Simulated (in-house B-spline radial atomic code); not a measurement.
# Bk⁷⁺: [Rn] 5f4

Method: Dirac-Hartree-Fock, average of configuration, Fermi nucleus of rms radius 5.81532 fm. Calculated with an all-electron radial atomic-structure program (B-spline basis).

Screening seen three ways: the hydrogenic charge with the same mean radius, Z_r = [3n² - l(l+1)]/(2<r>), the one with the same energy, Z_e = n√(-2ε), and Slater's rules. Values are occupation-weighted means over j. An effective charge above Z reflects the relativistic contraction of the inner shells.

```
shell  electrons   ε (eV)  <r> (bohr)     Z_r    Z_e  Slater
   1s          2  -132660      0.0126  119.03  98.74   96.70
   2s          2   -25575     0.05201  115.37  86.71   92.85
   2p          6   -21352      0.0491  101.84  79.23   92.85
   3s          2  -6737.1      0.1356   99.52  66.76   85.75
   3p          6  -5545.5      0.1401   89.22  60.57   85.75
   3d         10  -4384.3      0.1296   81.03  53.85   75.85
   4s          2  -1897.4      0.2934   81.81  47.24   69.25
   4p          6  -1497.3      0.3153   72.96  41.96   69.25
   4d         10    -1060      0.3288   63.88  35.31   57.85
   4f         14  -637.64      0.3212   56.05  27.38   46.45
   5s          2  -529.62      0.6031   62.18  31.20   39.35
   5p          6  -397.31       0.672   54.31  27.02   39.35
   5d         10  -243.59      0.7777   44.36  21.16   25.85
   6s          2  -160.02       1.255   43.01  20.58   15.85
   6p          6   -119.2       1.451   36.52  17.76   15.85
   5f          4  -110.79       1.007   31.29  14.27   17.95
```

The least bound orbital is 5f7/2 at -110 eV, while the most diffuse is 6p3/2 (<r> = 1.505 bohr against 1.014 bohr): energy order and size order differ.

Spin-orbit splittings of the orbital energies (j = l + 1/2 above j = l - 1/2 when positive): 2p 5001 eV, 3p 1179 eV, 3d 230 eV, 4p 319.6 eV, 4d 57.99 eV, 4f 15.56 eV, 5p 80.82 eV, 5d 12.59 eV, 6p 18.15 eV, 5f 1.884 eV.

For the 1s electron the small component carries 14.4 % of the norm, the zero-frequency Breit interaction raises the level by 616.3 eV, self-energy by 435.9 eV, and vacuum polarisation lowers it by 117.9 eV.

The density falls to 0.001 bohr⁻³ at 2.944 bohr; Σ<r²> = 37.183 bohr² gives, by the non-relativistic formula and without the paramagnetism of open shells, a Langevin diamagnetic susceptibility of -29.45×10⁻⁶ cm³/mol.

A run of the calculation behind this took 1.5 s on one thread (processor not recorded).
